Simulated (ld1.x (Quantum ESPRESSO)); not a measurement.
Configuration tests for Re (TM)

* Element: rhenium (Re)
* Generator: ld1.x (Quantum ESPRESSO) 7.5
* Type: norm-conserving Troullier–Martins (Kleinman–Bylander form)
* Functional: PBE
* Relativity: scalar-relativistic
* Frozen core: [Kr] 4d10 4f14
* Valence charge: 15
* Reference configuration: 5s2 5p6 5d5 6s2 6p0
* Partial waves: 5s (bound): rc 1.75 bohr; 5p (bound): rc 1.25 bohr; 5d (bound): rc 1.35 bohr
* Local potential: the d channel
* Core correction: a·sin(br)/r model core, default radius (core density twice the valence density)

Occupied shells without a wave of their own: 6s. They enter only through the test configuration that unscreens the potential, and ld1.x also counts them in the model core charge.

Energies are relative to the spin-unpolarised reference configuration 5s2 5p6 5d5 6s2 6p0; without spin polarisation the order of configurations can differ from experiment.

ld1.x takes every shell without a wave as core, so the model core holds the 6s electrons as well and exchange and correlation see them twice. This cancels in the reference configuration, but the file is broken for other ones, and its errors say nothing about a proper core correction.

| valence configuration | charge | ΔE all-electron (eV) | error AE − PS (meV) |
| --- | --- | --- | --- |
| 5s2 5p6 5d5 6s1 6p0 | +1 | 9.248 | +455 |
| 5s2 5p6 5d5 6s0 6p0 | +2 | 25.570 | +900 |
| 5s2 5p6 5d4 6s0 6p0 | +3 | 52.698 | +1025 |
| 5s2 5p6 5d5.5 6s1.5 6p0 | 0 | 0.382 | +204 |
| 5s1 5p6 5d5 6s2 6p0 | +1 | 91.760 | -1154 |
| 5s2 5p6 5d6 6s0 6p0 | +1 | 9.397 | +773 |
| 5s2 5p6 5d3 6s0 6p0 | +4 | 92.056 | +1105 |

Note: ghost state, extra bound levels that the all-electron valence spectrum of the same l lacks: p at -89.1 eV. A true bound ghost makes a file unfit for plane-wave use. The potential misses its own reference levels by up to 0.4 eV.

Run time: the calculation behind this needed 2.3 s of wall time on one thread (processor not recorded).
